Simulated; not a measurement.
Mean bond length (Å) of eight silicon and germanium compounds: PBE-D3(BJ) beside PBE0-D3(BJ), computed with an electronic-structure code for isolated molecules in the bases named; differences from unrounded values. The eight are the first of their class met in an unordered collection, after screening for sound electronic states; none was chosen by its value. Each level has its own optimised geometry.

| molecule | basis | PBE0-D3(BJ) | PBE-D3(BJ) | difference |
|---|---|---|---|---|
| CH3FO2Si, SMILES O=C(O)[SiH2]F | def2-SVP | 1.431 | 1.444 | 0.013 |
| C3H6FNSi, SMILES C#C[C@H](N)[SiH2]F | def2-SVP | 1.351 | 1.362 | 0.011 |
| C₂H₁₀GeSi, SMILES [GeH3][SiH](C)C | def2-SVP | 1.453 | 1.463 | 0.010 |
| Si(Cl)2(Me)(NH2) (CH5Cl2NSi), SMILES C[Si](N)(Cl)Cl | def2-SVP | 1.448 | 1.460 | 0.012 |
| CH7ClFNSi2, SMILES C[Si@](F)(Cl)N[SiH3] | def2-SVP | 1.483 | 1.494 | 0.011 |
| C₂H₇ClO₂Si, SMILES OCC[Si@H](O)Cl | def2-SVP | 1.364 | 1.376 | 0.012 |
| Si(H)2(Me)(OAc) (C3H8O2Si), SMILES C[SiH2]OC(C)=O | def2-SVP | 1.323 | 1.334 | 0.011 |
| C2H4BClO2Si, SMILES OB(O)C#C[SiH2]Cl | def2-SVP | 1.427 | 1.438 | 0.010 |

PBE-D3(BJ) lies below PBE0-D3(BJ) in 0 and above it in 8 of the eight; the mean signed difference is 0.011 and the largest 0.013 Å.
